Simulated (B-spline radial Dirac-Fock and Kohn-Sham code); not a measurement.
The computed values come from an atomic code on a B-spline grid: Dirac-Fock orbitals of the configuration average with a finite nucleus.

Q: This computed X-ray form factor belongs to an atom or ion in its tabulated ground configuration. Which?

| sin θ/λ (Å⁻¹) | f₀ |
| --- | --- |
| 0.05 | 31.988 |
| 0.25 | 31.692 |
| 0.5 | 30.803 |
| 0.9 | 28.413 |
| 1 | 27.684 |
| 1.1 | 26.921 |
| 1.8 | 21.305 |
| 2 | 19.793 |
| 2.5 | 16.423 |

A: Es⁶⁷⁺, with 32 electrons in [Ar] 3d10 4s2 4p2. f₀ tends to the number of electrons as s goes to zero, which the first rows give only roughly, and the rate of fall reflects the nuclear charge, 99.
